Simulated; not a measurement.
Valence configurations of Lr (all share [Rn]). All-electron calculation, scalar-relativistic Kohn-Sham, r2SCAN, spin-polarised, spherical densities, finite nucleus; open shells are filled with parallel spins first (spin-orbit coupling, left out, can overturn this in heavy ions); meta-GGA in the generalised Kohn-Sham scheme; Fermi nuclear charge, rms radius 5.95 fm (estimated from 0.836 A^(1/3) + 0.57 fm). Program: a radial shooting solver on a logarithmic mesh with Libxc functionals. Energies are relative to 5f14 7s2 7p1; eigenvalues in eV for spin up.

valence               E (eV)  moment (Bohr magnetons)    e(5f)   e(6d)   e(7p)    e(7s)
5f14 6d1 7s2          -0.493                        1  -12.052  -1.433       -   -5.480
5f14 6d0.5 7s2 7p0.5  -0.289                        1  -13.370  -2.173  -1.685   -6.144
5f14 7s2 7p1           0.000                        1  -14.734       -  -2.209   -6.764
5f14 7s1 7p2           3.529                        3  -16.258       -  -3.039   -8.129
5f13.5 6d0.5 7s2 7p1   6.354                        2  -17.646  -3.707  -2.317   -7.295
5f13 6d1 7s2 7p1      13.497                        3  -20.481  -4.481  -2.387   -7.735
5f13 7s2 7p2          15.933                        3  -23.558       -  -3.359   -9.044
5f12 6d2 7s2 7p1      30.070                        5  -26.064  -5.971  -2.463   -8.483
5f12 7s2 7p3          38.751                        5  -32.578       -  -4.407  -11.184
5f11 6d2 7s2 7p2      55.001                        7  -35.078  -9.462  -3.611  -10.619

NIST lists [Rn] 5f14 7s2 7p1 as the ground configuration; this level of theory puts 5f14 6d1 7s2 lower, by 0.493 eV. The energies are those of spherical high-spin densities, not of single terms.

Timing: 10 timed runs behind this took 0.34 to 0.37 s of wall time each (median 0.35 s), on one thread (processor not recorded).
